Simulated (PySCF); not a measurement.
**Steps of a relaxation of [Hf(NC)3]+**

[Hf(NC)3]+ (singlet; a saddle point, relaxed within its symmetry). PySCF 2.14.0, RKS PBE0, Hf def2-SVP with ECP60, N def2-SVP, C def2-SVP; non-relativistic Hamiltonian with scalar-relativistic core potentials where named; density fitting; no spin-orbit coupling. Origin of the start: template. Columns: position (Å) and force (eV/Å). Energies are counted from the last step; some of the 5 steps are shown. Forces carry noise of the integration grid, about 0.01 to 0.03 eV/Å.

Run from Python with OMP_NUM_THREADS=2. Where DIIS fails, smearing, a level shift and second-order steps follow.
It took 19 s on 2 threads of Arm Neoverse V1 (shared host), from the converged density of the start.

```xyz
7
step 0  E = 0.311 eV
Hf    0.0000    0.0000    0.0000     0.01    0.00    0.00
N     2.0832    0.0000    0.0000    -4.22    0.00    0.00
C     3.2632    0.0000    0.0000     2.41    0.00    0.00
N    -1.0416    1.8041    0.0000     2.11   -3.66    0.00
C    -1.6316    2.8260    0.0000    -1.21    2.09    0.00
N    -1.0416   -1.8041    0.0000     2.11    3.66    0.00
C    -1.6316   -2.8260    0.0000    -1.21   -2.09    0.00
```

```xyz
7
step 1  E = 0.095 eV
Hf    0.0000    0.0000    0.0000     0.01    0.00    0.00
N     2.0222    0.0000    0.0000     1.69    0.00    0.00
C     3.2500    0.0000    0.0000    -2.19    0.00    0.00
N    -1.0111    1.7513    0.0000    -0.85    1.46    0.00
C    -1.6250    2.8146    0.0000     1.10   -1.90    0.00
N    -1.0111   -1.7513    0.0000    -0.85   -1.46    0.00
C    -1.6250   -2.8146    0.0000     1.10    1.90    0.00
```

```xyz
7
step 3  E = 0.000 eV
Hf    0.0000    0.0000    0.0000     0.01    0.00    0.00
N     2.0042    0.0000    0.0000    -0.02    0.00    0.00
C     3.2076    0.0000    0.0000     0.02    0.00    0.00
N    -1.0021    1.7357    0.0000     0.01   -0.03    0.00
C    -1.6038    2.7778    0.0000    -0.01    0.02    0.00
N    -1.0021   -1.7357    0.0000     0.01    0.03    0.00
C    -1.6038   -2.7778    0.0000    -0.01   -0.02    0.00
```

**Question.** Where does the relaxation end?

**Answer.** It converges at step 4 in D3h:
```xyz
7
step 4  E = 0
Hf    0.0000    0.0000    0.0000
N     2.0041    0.0000    0.0000
C     3.2078    0.0000    0.0000
N    -1.0021    1.7356    0.0000
C    -1.6039    2.7780    0.0000
N    -1.0021   -1.7356    0.0000
C    -1.6039   -2.7780    0.0000
```

**Question.** How did the contacts change?

**Answer.** 
```tsv
contact	start (Å)	end (Å)
Hf1–N2 (NC)	2.083	2.004
Hf1–N4 (NC)	2.083	2.004
Hf1–N6 (NC)	2.083	2.004
```
